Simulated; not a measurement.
Reaction (hydrogenolysis of a Ge–C bond): `[CH3][GeH2][C]#CF` + H₂ → `FC#[C][GeH3]` + CH₄

Gas-phase electronic energies from the program, PBE0-D4/def2-TZVP geometries. CCSD(T)/CBS is the MP2 limit (def2-TZVPP, def2-QZVPP) plus CCSD(T) − MP2 in def2-TZVPP, frozen cores. This one scheme is used for every species. DFT in def2-TZVPP. For Ge outer-core shells are correlated without core-valence functions, which leaves a few kJ/mol of doubt a bond. Scalar relativity is left out up to krypton.

```tsv
species	r2SCAN energy (Eh)
`[CH3][GeH2][C]#CF`	-2294.04802
H₂	-1.17128
`FC#[C][GeH3]`	-2254.73220
CH₄	-40.50087
```

Work out ΔE.

ΔE = (-2254.73220) + (-40.50087) − (-2294.04802) − (-1.17128) = -0.01377 Eh = -8.6 kcal/mol. CCSD(T)/CBS gives -7.7 kcal/mol.

What do rigid-rotor, harmonic-oscillator terms from PBE0-D4/def2-TZVP frequencies (298.15 K, 1 bar) make of the CCSD(T)/CBS value? (An estimate is asked.)

The program gave: ΔZPE = +3.4 kcal/mol, ΔH = -5.0 kcal/mol, ΔS = 7 J/(mol·K), ΔG = -5.5 kcal/mol.

Largest T1 diagnostic among the species: 0.013.

From BLYP to BHLYP (50 % exact exchange), in def2-TZVPP and without D4, ΔE moves by −0.8 kcal/mol. In def2-TZVPP, CCSD(T) changes the Hartree–Fock value by +5.3 kcal/mol (the triples alone add +0.9 kcal/mol) and MP2 changes it by +6.7 kcal/mol. Leaving LDA and LC-ωPBE aside and taking each functional with its dispersion term where it has one, the values, not all of them listed here, spread over 3.5 kcal/mol, from B97M-V to revPBE-D4.

Wall-clock times of runs on species here (2 to 10 atoms): revPBE-D4/def2-TZVPP single point (4 runs), 0.1 to 1.2 s each; LC-wPBE/def2-TZVPP single point (2 runs), 1.4 s each; PBE0-D4/def2-TZVP relaxation (4 runs), 0.15 to 13 s each; PBE0-D4/def2-TZVP vibrational analysis (4 runs), 0.15 to 80 s each. They ran on 2 to 4 threads of Intel Xeon 6975P-C (where recorded). Some hosts were shared with other jobs. The program was a development build.
